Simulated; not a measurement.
# Molecular dynamics of Si16H4CF2

The input (input.yaml):

```yaml
accuracy: low
crystal:
  lattice:
    - [7.67918, 0.0, 0.0]
    - [3.83959, 6.650365, 0.0]
    - [0.0, 0.0, 19.418765]
  atoms:
    - { symbol: H, position: [0.1666667, 0.1666667, 0.0514966] }
    - { symbol: H, position: [0.6666667, 0.1666667, 0.0514966] }
    - { symbol: H, position: [0.1666667, 0.6666667, 0.0514966] }
    - { symbol: H, position: [0.6666667, 0.6666667, 0.0514966] }
    - { symbol: Si, position: [0.1666667, 0.1666667, 0.1287415] }
    - { symbol: Si, position: [0.6666667, 0.1666667, 0.1287415] }
    - { symbol: Si, position: [0.1666667, 0.6666667, 0.1287415] }
    - { symbol: Si, position: [0.6666667, 0.6666667, 0.1287415] }
    - { symbol: Si, position: [-0.1666667, 0.3333333, 0.1691021] }
    - { symbol: Si, position: [0.3333333, 0.3333333, 0.1691021] }
    - { symbol: Si, position: [-0.1666667, 0.8333333, 0.1691021] }
    - { symbol: Si, position: [0.3333333, 0.8333333, 0.1691021] }
    - { symbol: Si, position: [-0.1666667, 0.3333333, 0.2901838] }
    - { symbol: Si, position: [0.3333333, 0.3333333, 0.2901838] }
    - { symbol: Si, position: [-0.1666667, 0.8333333, 0.2901838] }
    - { symbol: Si, position: [0.3333333, 0.8333333, 0.2901838] }
    - { symbol: Si, position: [0.0, 0.0, 0.3305444] }
    - { symbol: Si, position: [0.5, 0.0, 0.3305444] }
    - { symbol: Si, position: [0.0, 0.5, 0.3305444] }
    - { symbol: Si, position: [0.5, 0.5, 0.3305444] }
    - { symbol: C, position: [0.7953986, 0.2700034, 0.4771231] }
    - { symbol: F, position: [0.7625153, 0.4188483, 0.5172904] }
    - { symbol: F, position: [0.8282818, 0.1211586, 0.5172904] }
basis:
  ecutwfc: 420.0
kpoints:
  mp_grid: { grid: [2, 2, 1] }
hamiltonian:
  xc: pbe
  pseudopotentials: { kind: paw, paw: { folder: soft_1 } }
scf:
  occupations: { method: fermi_dirac, width: 0.05 }
  lower_state_search: "off"
md:
  timestep: 0.5
  n_steps: 90
  ensemble: nve
  initial_velocities: zero
  seed: 400368
  initial_site_velocities:
    - { site: 20, velocity: [0.0, 0.0, -0.043925] }
    - { site: 21, velocity: [0.0, 0.0, -0.043925] }
    - { site: 22, velocity: [0.0, 0.0, -0.043925] }
  constraints: [{ sites: [0, 1, 2, 3, 4, 5, 6, 7] }]
```

Run as:

```bash
$ dft run input.yaml --threads 1 --pin off --max-ram 3072MiB --backend cpu --events-out ev --progress --plain --runs-dir out
```

It starts from an unrelaxed structure (largest force component 1.60 eV/Å).

Output, in part (one step line in 2):

```
md step     0: t =     0.00 fs  T =  2578.8 K  F+E_penalty+E_count = -12093.92511099 eV  E_kin = 5.000001 eV  conserved = -12088.92511044 eV  (16 SCF iters)
md step     2: t =     1.00 fs  T =  2589.9 K  F+E_penalty+E_count = -12093.94675063 eV  E_kin = 5.021637 eV  conserved = -12088.92511343 eV  (9 SCF iters)
md step     4: t =     2.00 fs  T =  2603.3 K  F+E_penalty+E_count = -12093.97273545 eV  E_kin = 5.047611 eV  conserved = -12088.92512464 eV  (9 SCF iters)
md step     6: t =     3.00 fs  T =  2618.6 K  F+E_penalty+E_count = -12094.00237275 eV  E_kin = 5.077231 eV  conserved = -12088.92514183 eV  (3 SCF iters)
md step     8: t =     4.00 fs  T =  2635.2 K  F+E_penalty+E_count = -12094.03459780 eV  E_kin = 5.109436 eV  conserved = -12088.92516147 eV  (3 SCF iters)
md step    10: t =     5.00 fs  T =  2652.5 K  F+E_penalty+E_count = -12094.06816515 eV  E_kin = 5.142983 eV  conserved = -12088.92518166 eV  (10 SCF iters)
md step    12: t =     6.00 fs  T =  2669.9 K  F+E_penalty+E_count = -12094.10185551 eV  E_kin = 5.176658 eV  conserved = -12088.92519757 eV  (3 SCF iters)
md step    14: t =     7.00 fs  T =  2686.8 K  F+E_penalty+E_count = -12094.13465233 eV  E_kin = 5.209445 eV  conserved = -12088.92520733 eV  (3 SCF iters)
md step    16: t =     8.00 fs  T =  2702.9 K  F+E_penalty+E_count = -12094.16585595 eV  E_kin = 5.240643 eV  conserved = -12088.92521334 eV  (3 SCF iters)
md step    18: t =     9.00 fs  T =  2718.0 K  F+E_penalty+E_count = -12094.19512356 eV  E_kin = 5.269910 eV  conserved = -12088.92521391 eV  (4 SCF iters)
md step    20: t =    10.00 fs  T =  2732.1 K  F+E_penalty+E_count = -12094.22244043 eV  E_kin = 5.297229 eV  conserved = -12088.92521138 eV  (11 SCF iters)
md step    22: t =    11.00 fs  T =  2745.3 K  F+E_penalty+E_count = -12094.24804110 eV  E_kin = 5.322834 eV  conserved = -12088.92520696 eV  (4 SCF iters)
md step    24: t =    12.00 fs  T =  2757.8 K  F+E_penalty+E_count = -12094.27230344 eV  E_kin = 5.347102 eV  conserved = -12088.92520151 eV  (4 SCF iters)
md step    26: t =    13.00 fs  T =  2769.8 K  F+E_penalty+E_count = -12094.29563764 eV  E_kin = 5.370439 eV  conserved = -12088.92519834 eV  (4 SCF iters)
md step    28: t =    14.00 fs  T =  2781.6 K  F+E_penalty+E_count = -12094.31838660 eV  E_kin = 5.393190 eV  conserved = -12088.92519655 eV  (3 SCF iters)
md step    30: t =    15.00 fs  T =  2793.1 K  F+E_penalty+E_count = -12094.34074796 eV  E_kin = 5.415550 eV  conserved = -12088.92519795 eV  (11 SCF iters)
md step    32: t =    16.00 fs  T =  2804.4 K  F+E_penalty+E_count = -12094.36272236 eV  E_kin = 5.437521 eV  conserved = -12088.92520139 eV  (3 SCF iters)
md step    34: t =    17.00 fs  T =  2815.5 K  F+E_penalty+E_count = -12094.38408839 eV  E_kin = 5.458878 eV  conserved = -12088.92521003 eV  (3 SCF iters)
md step    36: t =    18.00 fs  T =  2825.9 K  F+E_penalty+E_count = -12094.40440355 eV  E_kin = 5.479181 eV  conserved = -12088.92522267 eV  (4 SCF iters)
md step    38: t =    19.00 fs  T =  2835.5 K  F+E_penalty+E_count = -12094.42302896 eV  E_kin = 5.497791 eV  conserved = -12088.92523818 eV  (4 SCF iters)
md step    40: t =    20.00 fs  T =  2843.8 K  F+E_penalty+E_count = -12094.43917664 eV  E_kin = 5.513922 eV  conserved = -12088.92525431 eV  (11 SCF iters)
md step    42: t =    21.00 fs  T =  2850.4 K  F+E_penalty+E_count = -12094.45197661 eV  E_kin = 5.526706 eV  conserved = -12088.92527109 eV  (5 SCF iters)
md step    44: t =    22.00 fs  T =  2854.9 K  F+E_penalty+E_count = -12094.46055975 eV  E_kin = 5.535274 eV  conserved = -12088.92528599 eV  (4 SCF iters)
md step    46: t =    23.00 fs  T =  2856.7 K  F+E_penalty+E_count = -12094.46415002 eV  E_kin = 5.538852 eV  conserved = -12088.92529757 eV  (4 SCF iters)
md step    48: t =    24.00 fs  T =  2855.7 K  F+E_penalty+E_count = -12094.46215671 eV  E_kin = 5.536852 eV  conserved = -12088.92530479 eV  (4 SCF iters)
md step    50: t =    25.00 fs  T =  2851.6 K  F+E_penalty+E_count = -12094.45425383 eV  E_kin = 5.528946 eV  conserved = -12088.92530819 eV  (11 SCF iters)
md step    52: t =    26.00 fs  T =  2844.5 K  F+E_penalty+E_count = -12094.44043263 eV  E_kin = 5.515126 eV  conserved = -12088.92530636 eV  (4 SCF iters)
md step    54: t =    27.00 fs  T =  2834.4 K  F+E_penalty+E_count = -12094.42101334 eV  E_kin = 5.495714 eV  conserved = -12088.92529897 eV  (4 SCF iters)
md step    56: t =    28.00 fs  T =  2821.9 K  F+E_penalty+E_count = -12094.39660729 eV  E_kin = 5.471318 eV  conserved = -12088.92528911 eV  (3 SCF iters)
md step    58: t =    29.00 fs  T =  2807.1 K  F+E_penalty+E_count = -12094.36802873 eV  E_kin = 5.442751 eV  conserved = -12088.92527799 eV  (5 SCF iters)
md step    60: t =    30.00 fs  T =  2790.7 K  F+E_penalty+E_count = -12094.33616649 eV  E_kin = 5.410897 eV  conserved = -12088.92526975 eV  (11 SCF iters)
md step    62: t =    31.00 fs  T =  2773.0 K  F+E_penalty+E_count = -12094.30183685 eV  E_kin = 5.376573 eV  conserved = -12088.92526396 eV  (4 SCF iters)
md step    64: t =    32.00 fs  T =  2754.3 K  F+E_penalty+E_count = -12094.26564429 eV  E_kin = 5.340381 eV  conserved = -12088.92526370 eV  (4 SCF iters)
md step    66: t =    33.00 fs  T =  2734.9 K  F+E_penalty+E_count = -12094.22787798 eV  E_kin = 5.302609 eV  conserved = -12088.92526928 eV  (4 SCF iters)
md step    68: t =    34.00 fs  T =  2714.5 K  F+E_penalty+E_count = -12094.18846265 eV  E_kin = 5.263181 eV  conserved = -12088.92528115 eV  (3 SCF iters)
md step    70: t =    35.00 fs  T =  2693.1 K  F+E_penalty+E_count = -12094.14696949 eV  E_kin = 5.221671 eV  conserved = -12088.92529856 eV  (11 SCF iters)
md step    72: t =    36.00 fs  T =  2670.3 K  F+E_penalty+E_count = -12094.10267795 eV  E_kin = 5.177359 eV  conserved = -12088.92531895 eV  (3 SCF iters)
md step    74: t =    37.00 fs  T =  2645.5 K  F+E_penalty+E_count = -12094.05466699 eV  E_kin = 5.129325 eV  conserved = -12088.92534232 eV  (3 SCF iters)
md step    76: t =    38.00 fs  T =  2618.3 K  F+E_penalty+E_count = -12094.00190978 eV  E_kin = 5.076544 eV  conserved = -12088.92536621 eV  (3 SCF iters)
md step    78: t =    39.00 fs  T =  2588.0 K  F+E_penalty+E_count = -12093.94334881 eV  E_kin = 5.017957 eV  conserved = -12088.92539200 eV  (3 SCF iters)
md step    80: t =    40.00 fs  T =  2554.3 K  F+E_penalty+E_count = -12093.87793891 eV  E_kin = 4.952520 eV  conserved = -12088.92541895 eV  (9 SCF iters)
md step    82: t =    41.00 fs  T =  2516.5 K  F+E_penalty+E_count = -12093.80466214 eV  E_kin = 4.879215 eV  conserved = -12088.92544692 eV  (2 SCF iters)
md step    84: t =    42.00 fs  T =  2474.1 K  F+E_penalty+E_count = -12093.72253714 eV  E_kin = 4.797063 eV  conserved = -12088.92547438 eV  (5 SCF iters)
md step    86: t =    43.00 fs  T =  2426.7 K  F+E_penalty+E_count = -12093.63066240 eV  E_kin = 4.705162 eV  conserved = -12088.92550036 eV  (4 SCF iters)
md step    88: t =    44.00 fs  T =  2373.9 K  F+E_penalty+E_count = -12093.52834063 eV  E_kin = 4.602820 eV  conserved = -12088.92552035 eV  (3 SCF iters)
md step    90: t =    45.00 fs  T =  2315.6 K  F+E_penalty+E_count = -12093.41532295 eV  E_kin = 4.489796 eV  conserved = -12088.92552735 eV  (10 SCF iters)
```

All steps were run. The conserved energy stayed within 0.019 meV per atom of its start (net change -0.018 meV per atom), so the integration is sound. A run of 0.045 ps of so small a system gives no equilibrium averages. Limits of this set-up: coarse k mesh, thin slab, slab without dipole correction, no dispersion correction for a molecule that may bind weakly, a typed lattice constant that wasn't relaxed here, low accuracy level.

Mean squared displacements from the first frame to the last: H 0.00 Å², Si 0.01 Å², C 3.99 Å², F 3.82 Å².

Last frame:

```xyz
23
Lattice="7.6792 0.0000 0.0000 3.8396 6.6504 0.0000 0.0000 0.0000 19.4188" Properties=species:S:1:pos:R:3
H 1.920 1.108 1.000
H 5.759 1.108 1.000
H 3.840 4.434 1.000
H 7.679 4.434 1.000
Si 1.920 1.108 2.500
Si 5.759 1.108 2.500
Si 3.840 4.434 2.500
Si 7.679 4.434 2.500
Si 0.019 2.241 3.258
Si 3.835 2.214 3.274
Si 1.929 5.549 3.281
Si 5.755 5.539 3.274
Si 0.018 2.223 5.495
Si 3.844 2.209 5.702
Si 1.919 5.552 5.758
Si 5.784 5.529 5.780
Si 0.033 0.146 6.289
Si 3.840 0.007 6.310
Si 1.914 3.308 6.274
Si 5.824 3.159 6.425
C 6.833 1.868 7.292
F 7.680 2.752 8.012
F 6.570 0.783 8.202
```

Run time: 32 min on 1 thread of Intel(R) Xeon(R) Processor @ 2.50GHz (Skylake/Cascade Lake), with other jobs on the host, peak memory 1.2 GiB.
